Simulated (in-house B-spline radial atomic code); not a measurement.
Ionisation energies along the 33-electron series, configuration 1s2 2s2 2p6 3s2 3p6 3d10 4s2 4p1/2(2) 4p3/2(1), as differences of self-consistent energies. Dirac energy differences include first-order Breit, QED and recoil terms. NIST's values go from ground level to ground level; the uncertainty of those that are theory runs from under 0.1 % in few-electron ions to several per cent in heavy many-electron ones. Computed with a radial B-spline atomic code at the basis-set limit: Dirac-Hartree-Fock, jj configuration that fills j = l - 1/2 first, finite nuclei.

A number in brackets counts the electrons of a j subshell.

```csv
ion,configuration after,ionisation energy (eV),IE/(q+1)² (eV),-ε less Coulomb ΔSCF (eV),Breit and QED recoil part (eV),tabulated value (eV),tabulated kind,computed minus tabulated (eV)
Tm36+,[Ar] 3d10 4s2 4p1/2(2),1591.1,1.1622,0.43129,-1.2377,1591,tabulated theory,0
Yb37+,[Ar] 3d10 4s2 4p1/2(2),1668.1,1.1552,0.43296,-1.3218,1668,tabulated theory,0
Lu38+,[Ar] 3d10 4s2 4p1/2(2),1747.0,1.1486,0.43462,-1.4097,1747,tabulated theory,0
Hf39+,[Ar] 3d10 4s2 4p1/2(2),1827.6,1.1423,0.43629,-1.5013,1827,tabulated theory,1
Ta40+,[Ar] 3d10 4s2 4p1/2(2),1910.1,1.1363,0.43795,-1.5968,1910,tabulated theory,0
W41+,[Ar] 3d10 4s2 4p1/2(2),1994.4,1.1306,0.43962,-1.6961,1994.8,semi-empirical,0
Re42+,[Ar] 3d10 4s2 4p1/2(2),2080.5,1.1252,0.44128,-1.7995,2080,tabulated theory,0
Os43+,[Ar] 3d10 4s2 4p1/2(2),2168.4,1.12,0.44294,-1.9068,2168,tabulated theory,0
Ir44+,[Ar] 3d10 4s2 4p1/2(2),2258.1,1.1151,0.44461,-2.0184,2258,tabulated theory,0
Pt45+,[Ar] 3d10 4s2 4p1/2(2),2349.7,1.1104,0.44627,-2.1341,2350,tabulated theory,0
Au46+,[Ar] 3d10 4s2 4p1/2(2),2443.1,1.106,0.44794,-2.2542,2443,tabulated theory,0
Hg47+,[Ar] 3d10 4s2 4p1/2(2),2538.4,1.1017,0.44961,-2.3786,2539,tabulated theory,-1
Tl48+,[Ar] 3d10 4s2 4p1/2(2),2635.5,1.0977,0.45128,-2.5075,2635,tabulated theory,0
Pb49+,[Ar] 3d10 4s2 4p1/2(2),2734.4,1.0938,0.45296,-2.6409,2735,tabulated theory,-1
Bi50+,[Ar] 3d10 4s2 4p1/2(2),2835.2,1.0901,0.45464,-2.779,2835,tabulated theory,0
Po51+,[Ar] 3d10 4s2 4p1/2(2),2937.9,1.0865,0.45632,-2.9218,2938,tabulated theory,0
At52+,[Ar] 3d10 4s2 4p1/2(2),3042.5,1.0831,0.45801,-3.0693,3042,tabulated theory,0
Rn53+,[Ar] 3d10 4s2 4p1/2(2),3148.9,1.0799,0.4597,-3.2217,3149,tabulated theory,0
Fr54+,[Ar] 3d10 4s2 4p1/2(2),3257.2,1.0767,0.4614,-3.3791,3257,tabulated theory,0
```

Run times: 38 timed runs behind this took 0.3 to 1 s of wall time each (median 0.46 s), on one thread (processor not recorded).
